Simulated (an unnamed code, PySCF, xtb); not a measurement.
Breaking the Bi1–H2 bond in BiBrH2 (SMILES [Br][BiH2]) (multiplicity 1 held, fragments rigid). Energies count from the point at 1.801 Å.
Geometry at that point (charge 0, multiplicity 1):
```xyz
4

Bi    -0.4338    -0.4863     0.4045
H     -1.8986    -0.1566    -0.5903
H     -0.0349    -1.8803    -0.6640
Br     1.0839     1.2114    -0.9234
```

| level | energy at R = 5.764 Å (kJ/mol) | cost |
|---|---|---|
| GFN2-xTB | 355.5 | - |
| U-HF/LANL2DZ | 161.9 | - |
| R-HF/def2-TZVPP | 596.2 | - |
| R-PBE/def2-TZVPP | 368.4 | ×1 |
| U-PBE/def2-TZVPP | 252.9 | - |
| U-r2SCAN/def2-TZVPP | 252.1 | - |
| R-B3LYP/def2-TZVPP | 410.6 | ×1 |
| U-B3LYP/def2-TZVPP | 257.4 | - |
| R-wB97X-V/def2-TZVPP | 557.8 | ×2 |
| U-wB97X-V/def2-TZVPP | 260.8 | - |
| R-MP2/def2-TZVPP | 318.6 | - |
| R-SCS-MP2/def2-TZVPP | 268.9 | - |
| U-SCS-MP2/def2-TZVPP | 248.5 | - |
| R-CCSD/def2-TZVPP | 293.1 | - |
| R-CCSD(T)/def2-TZVPP | 201.4 | ×3 |
| CASSCF(2,2)/def2-TZVPP | 222.9 | - |
| SC-NEVPT2 on CASSCF(2,2)/def2-TZVPP | 241.8 | - |
| FIC-NEVPT4(SD) on CASSCF(2,2)/def2-TZVPP | 251.9 | - |
| FIC-MRCISD on CASSCF(2,2)/def2-TZVPP | 250.0 | - |
| FIC-MRCISD+Q on CASSCF(2,2)/def2-TZVPP | 253.8 | - |

The rows run from 161.9 (U-HF/LANL2DZ) to 596.2 kJ/mol (R-HF/def2-TZVPP). In def2-TZVPP the value moves R-HF 596.2, R-MP2 318.6, R-CCSD 293.1, R-CCSD(T) 201.4, a shift of -394.8 from R-HF to R-CCSD(T). At this distance coupled cluster on a closed-shell reference breaks down: R-CCSD ends too high and R-CCSD(T) too low (FIC-MRCISD+Q gives 253.8), which is a failure of the method and not the bond's true energy. The 4 U-functionals in def2-TZVPP without D3 or D4 span 8.7, from U-r2SCAN to U-wB97X-V.

Restricted levels (R-, RO-) in cc, def2 and unpolarised 6-31G sets keep to the state of the molecule at rest. Unrestricted levels (U-) break spin symmetry where that is lower. Active spaces are followed from a long bond inwards. Levels need not reach the same state.

Frozen-core correlation. Filled d and f shells under p-block atoms count as core. Rows in LANL2DZ carry no dispersion term and start afresh at each structure. LANL2DZ brings its own core potentials from Na on.

Doubts at one or more of the structures used: a spin-contaminated determinant (U-HF/LANL2DZ, U-PBE/def2-TZVPP, U-r2SCAN/def2-TZVPP, U-B3LYP/def2-TZVPP, U-wB97X-V/def2-TZVPP, U-SCS-MP2/def2-TZVPP); a restricted determinant that unrestricted orbitals would lower (R-HF/def2-TZVPP, R-PBE/def2-TZVPP, R-B3LYP/def2-TZVPP, R-wB97X-V/def2-TZVPP, R-MP2/def2-TZVPP, R-SCS-MP2/def2-TZVPP, R-CCSD/def2-TZVPP, R-CCSD(T)/def2-TZVPP); other coupled-cluster roots lie near (R-CCSD/def2-TZVPP, R-CCSD(T)/def2-TZVPP); T1 above 0.05 (R-CCSD/def2-TZVPP, R-CCSD(T)/def2-TZVPP).

Codes used: unnamed code (Gaussian basis) for Hartree–Fock, density functionals and correlated methods; PySCF for LANL2DZ rows; xtb for the GFN methods.  In def2 rows elements past Kr take small-core potentials, without spin–orbit coupling. The GFN methods have no spin term and hold the electronic entropy of 300 K.

Costs are rough ratios of core time to R-PBE/def2-TZVPP (about 7 s over the structures, on one shared machine); a dash marks a level with no comparable run of its own.

The unnamed code is a quantum-chemistry and plane-wave program.
